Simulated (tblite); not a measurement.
Species: C8H6NO (doublet state).
Numbering: `[CH2:1]=[N:2][c:3]1[cH:4][cH:5][c:6]([C:7]=[O:8])[cH:9][cH:10]1` (hydrogens: H11, H12 on C1; H13 on C4; H14 on C5; H15 on C9; H16 on C10)

Structure used (GFN2-xTB), in Å, numbered top down from 1:
```xyz
16
C8H6NO angstrom
C      3.151   -0.109    0.448
N      2.192    0.702    0.282
C      0.878    0.369    0.193
C      0.406   -0.838   -0.377
C     -0.922   -1.090   -0.512
C     -1.895   -0.132   -0.058
C     -3.198   -0.372   -0.165
O     -4.341   -0.582   -0.259
C     -1.409    1.102    0.504
C     -0.075    1.331    0.602
H      4.156    0.282    0.409
H      3.039   -1.175    0.659
H      1.126   -1.559   -0.737
H     -1.274   -2.008   -0.957
H     -2.130    1.833    0.835
H      0.291    2.256    1.021
```

Computed values, GFN2-xTB/tblite, gas phase, harmonic and unscaled. Errors from tens to a few hundred cm⁻¹ against measured bands are possible. One conformer, not necessarily the lowest. Open shells enter through the occupations alone, without spin polarisation, and single modes of such species can be off by tens of per cent.

Harmonic wavenumbers (cm⁻¹): 67.9, 105.3, 155.6, 203.4, 247.0, 320.8, 353.4, 371.7, 399.0, 479.8, 559.6, 596.2, 625.3, 671.7, 700.6, 790.4, 805.9, 822.5, 888.0, 903.2, 906.5, 971.5, 1108.5, 1129.0, 1161.0, 1237.4, 1248.2, 1280.8, 1288.4, 1402.5, 1408.2, 1434.9, 1485.1, 1550.8, 1646.9, 2194.4, 2904.7, 3078.0, 3080.3, 3090.2, 3093.7, 3102.6.

A = 5051, B = 711.8, C = 627.7 MHz; mass 132.045 u (most abundant isotopes); point group C1, symmetry number 1; spin multiplicity 2.

Task: What is the zero-point energy?

Result: ½Σν̃ = 24935 cm⁻¹ = 71.29 kcal/mol.

Task: Entropy at 500 K, 1 bar (ideal gas, RRHO, classical rotation)?

Result: Translation 43.14, rotation 30.89, vibration 41.10, spin (R ln 2) 1.38: S = 116.5 cal/(mol K).

Task: And Cp and H(500 K) − H(0)?

Result: Cp = 51.69 cal/(mol K), of which vibrations give 43.74 (their classical limit is 42 R = 83.5); H(500 K) − H(0) = 15.13 kcal/mol without the zero-point energy, 11.16 from vibrations.

Task: How do the functions run with temperature in this model?

Result: 
| T (K) | S (cal/(mol K)) | Cp (cal/(mol K)) | H − H(0) (kcal/mol) | G − H(0) (kcal/mol) | ln q(vib) |
| --- | --- | --- | --- | --- | --- |
| 50 | 58.6 | 11.2 | 0.45 | -2.48 | 0.22 |
| 100 | 67.8 | 16.0 | 1.13 | -5.65 | 0.94 |
| 298.15 | 94.1 | 35.5 | 6.23 | -21.81 | 4.94 |
| 373.15 | 102.8 | 42.2 | 9.15 | -29.20 | 6.60 |
| 750 | 140.1 | 64.2 | 29.76 | -75.28 | 14.94 |
| 1000 | 159.7 | 72.0 | 46.86 | -112.82 | 20.05 |

q(vib) and H(0) count from the zero-point level.

Task: What must be added to the electronic energy to get the Gibbs energy at 500 K and 1 bar?

Result: ZPE + [H(500 K) − H(0)] − T·S = 71.29 + 15.13 − 58.25 = 28.17 kcal/mol.

Task: Which modes carry the vibrational entropy at 500 K?

Result: 67.9 cm⁻¹: 5.24; 105.3 cm⁻¹: 4.37; 155.6 cm⁻¹: 3.60; 203.4 cm⁻¹: 3.08; 247.0 cm⁻¹: 2.71; 320.8 cm⁻¹: 2.22 cal/(mol K); the other 36 give 19.89 together.

Hindered rotation and anharmonicity are outside this model. Other conformers, if any are populated, would add a mixing term that is left out. The structure is chiral; the term R ln 2 for an equal mix with its mirror image is left out.

The GFN2-xTB harmonic vibrations run behind this (16 atoms in its input) needed 0.57 s of wall time on one thread of Arm Neoverse V1. The host was shared with other jobs, which can slow a run.
